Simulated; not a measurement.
Yb+, configuration [Xe] 4f14 6s1 (the NIST ground configuration). Method: Dirac Kohn-Sham, LDA (Slater exchange, Perdew-Wang correlation), spin-unpolarised, spherical densities, point nucleus; computed with a radial shooting solver on a logarithmic mesh with Libxc functionals.

Unscreened Slater integrals over Kohn-Sham orbitals (cm^-1). Large and small components are both included.

F0(4f7/2,4f7/2): 263310
F2(4f7/2,4f7/2): 120940
F4(4f7/2,4f7/2): 75129
F6(4f7/2,4f7/2): 53849
F0(4f7/2,6s1/2): 73628
G3(4f7/2,6s1/2): 2782.9
F0(4f7/2,4f5/2): 266530
F2(4f7/2,4f5/2): 122670
F4(4f7/2,4f5/2): 76251
G2(4f7/2,4f5/2): 122310
G4(4f7/2,4f5/2): 76038
G6(4f7/2,4f5/2): 54516
F0(4f7/2,5p3/2): 160520
F2(4f7/2,5p3/2): 52848
G2(4f7/2,5p3/2): 28374
G4(4f7/2,5p3/2): 21416
F0(6s1/2,6s1/2): 56512
F0(6s1/2,4f5/2): 73748
G3(6s1/2,4f5/2): 2633.1
F0(6s1/2,5p3/2): 70188
G1(6s1/2,5p3/2): 6190.7
F0(4f5/2,4f5/2): 269830
F2(4f5/2,4f5/2): 124480
F4(4f5/2,4f5/2): 77424
F0(4f5/2,5p3/2): 161380
F2(4f5/2,5p3/2): 52322
G2(4f5/2,5p3/2): 27403
G4(4f5/2,5p3/2): 20809
F0(5p3/2,5p3/2): 133250
F2(5p3/2,5p3/2): 71084

Cost: the run behind this took 0.27 s of wall time on one thread of Arm Neoverse N1. The host was shared with other jobs.
